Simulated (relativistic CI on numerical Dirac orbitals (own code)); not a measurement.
# Sensitivity of the levels of Lr³³⁺ to α and to the nuclear radius

Method of calculation: Dirac-Coulomb-Breit CI, separate exchange-only KLI orbitals for each configuration, derivatives by finite differences, unscaled Slater integrals, QED left out (own radial code, finite nucleus).

CI space (outside the closed core [Kr] 4d10 4f14 5s2): 5p⁶5d², 5p⁶5d5f, 5p⁵5d³, 5p⁶5f², 5p⁶5d6s, 5p⁶5f6s, 5p⁶5d6p. Double excitations out of closed p, d and f shells are left out; levels of such configurations are missing from the list, as are those of other unlisted configurations, and high levels can miss mixing partners.

With x = (α/α₀)² − 1 an excitation energy changes as ω = ω₀ + qx; K = 2q/ω₀ is the relative enhancement. Terms are leading LS components, so labels can repeat. The field-shift factor is F = δν/δ⟨r²⟩ for the transition from the lowest level.

Lowest level 5p⁶5d² ³F2.

```
      Level  ω₀ (cm⁻¹)  q (cm⁻¹)  F (GHz/fm²)
 5p⁶5d² ³P0      50097      4015          2.8
 5p⁶5d² ³F3     185228    196300         38.9
 5p⁶5d² ³P2     208062    195600         40.6
 5p⁶5d² ³P1     216125    196700         40.6
 5p⁶5d² ¹G4     218913    198200         40.9
 5p⁶5d² ³F4     389926    391200         78.9
 5p⁶5d² ¹D2     406521    393000         81.3
 5p⁶5d² ¹S0     458197    389900         82.5
5p⁵5d³ ³D°2    1085733     73300          101
5p⁵5d³ ⁵D°1    1098065     81750          102
5p⁵5d³ ⁵D°0    1106178     73470          102
5p⁵5d³ ³F°3    1117829     72170          102
5p⁵5d³ ⁵F°3    1244800    264700          139
5p⁵5d³ ⁵S°2    1259110    267700          139
5p⁵5d³ ⁵G°4    1262523    267200          140
5p⁵5d³ ³F°2    1273264    270800          139
5p⁵5d³ ⁵D°1    1277455    267400          136
5p⁵5d³ ³P°0    1285629    263700          138
5p⁵5d³ ³G°5    1286015    268100          142
5p⁵5d³ ³G°3    1286422    268400          140
5p⁵5d³ ³F°4    1287523    265800          141
5p⁵5d³ ³H°6    1292671    263000          142
5p⁵5d³ ³G°4    1309084    266500          142
```

At this charge energies of transitions that change n are usually good to better than 1 %, and those within a shell (Δn = 0) to a few per cent. Terms inside the open d or f shell come out 10 to 20 % too wide with unscaled integrals.

**Question.** Which transition from the lowest level has the largest |K|?

**Answer.** 5p⁶5d² ³F3 at 185228 cm⁻¹, K = 2.12.
